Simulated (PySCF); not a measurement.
**WCp(SH)(CO)3: computed shieldings and shifts**

WCp(SH)(CO)3, C8H6O3SW, point group C1.

Geometry (Å), atoms numbered from 1 in this order:
```xyz
19

W    -0.120    0.131   -0.497
C    -0.807    0.515    1.682
C     0.526    1.021    1.615
C     1.392   -0.079    1.386
C     0.617   -1.263    1.292
C    -0.750   -0.899    1.480
H    -1.702    1.096    1.898
H     0.827    2.059    1.741
H     2.467   -0.013    1.238
H     0.999   -2.269    1.129
H    -1.594   -1.586    1.512
S     2.050    0.517   -1.728
H     2.375   -0.742   -2.102
C    -0.371    1.861   -1.484
O    -0.525    2.871   -2.005
C    -2.036    0.088   -1.056
O    -3.136    0.062   -1.390
C    -0.140   -1.267   -1.924
O    -0.137   -2.111   -2.703
```

GIAO calculations in PySCF 2.14.0 with density-fitted response routines on the PBE0-D3(BJ)/def2-SVP structure: isolated species, scalar relativity only through the core potential, equivalent atoms averaged; basis pcSseg-1 (def2-TZVP on W).

**Question.** Give the isotropic shieldings (ppm) with KT2, PBE0.

**Answer.** 
```
             atoms                            environment     KT2    PBE0
               S12                  sulfur bonded to W, H     911     935
               O17                     oxygen bonded to C  -147.8  -172.7
           O15/O19                     oxygen bonded to C  -103.1  -123.8
               C16                  carbon bonded to O, W   -47.2   -70.9
           C14/C18                  carbon bonded to O, W   -31.3   -53.6
    C2/C3/C4/C5/C6             carbon bonded to 2 C, W, H    91.1    85.2
  H7/H8/H9/H10/H11  hydrogen on a carbon bonded to 2 C, W   25.94   25.92
               H13       hydrogen on a sulfur bonded to W   33.92   33.99
HOMO–LUMO gap (eV)                                      –    2.32    4.06
```

**Question.** And the chemical shifts, against references computed in the same way?

**Answer.** 
| atoms | nucleus, reference | KT2 | PBE0 |
| --- | --- | --- | --- |
| S12 | ³³S, CS2 | -392 | -439 |
| O17 | ¹⁷O, H2O | 478.4 | 507.2 |
| O15/O19 | ¹⁷O, H2O | 433.8 | 458.4 |
| C16 | ¹³C, TMS | 230.4 | 255.3 |
| C14/C18 | ¹³C, TMS | 214.5 | 238.0 |
| C2/C3/C4/C5/C6 | ¹³C, TMS | 92.1 | 99.2 |
| H7/H8/H9/H10/H11 | ¹H, TMS | 5.24 | 5.34 |
| H13 | ¹H, TMS | -2.74 | -2.73 |

**Question.** Which part of the shielding of S12 depends on the functional?

**Answer.** Diamagnetic: KT2 1057, PBE0 1055 ppm; paramagnetic: KT2 -146, PBE0 -120 ppm. The diamagnetic part, set mainly by inner electrons, hardly moves; the paramagnetic part goes with low-lying magnetically allowed excitations and carries the spread.

W is described by an effective core potential, so it has no shielding of its own here; spin–orbit effects on the atoms bonded to it, which can be large, are absent, and the values of these neighbours are rough. The averaged C atoms aren't alike in the static structure (σ from 61 to 102 ppm); the average presumes fast exchange among these sites. Unscaled 17O shifts of doubly bonded oxygen tend to come out too high, by tens of ppm or more. Experimental scales use liquid or dissolved standards, which lie at an offset from isolated H2O (liquid H2O: subtract about 36 ppm).

Wall time of the runs with 19 atoms in the input: KT2/pcSseg-1 W:def2-TZVP NMR shielding, 81 s; PBE0/pcSseg-1 W:def2-TZVP NMR shielding, 94 s. They ran on 2 threads of Intel Xeon Platinum 8375C. This isn't a like-for-like benchmark. The hosts were shared with other jobs.
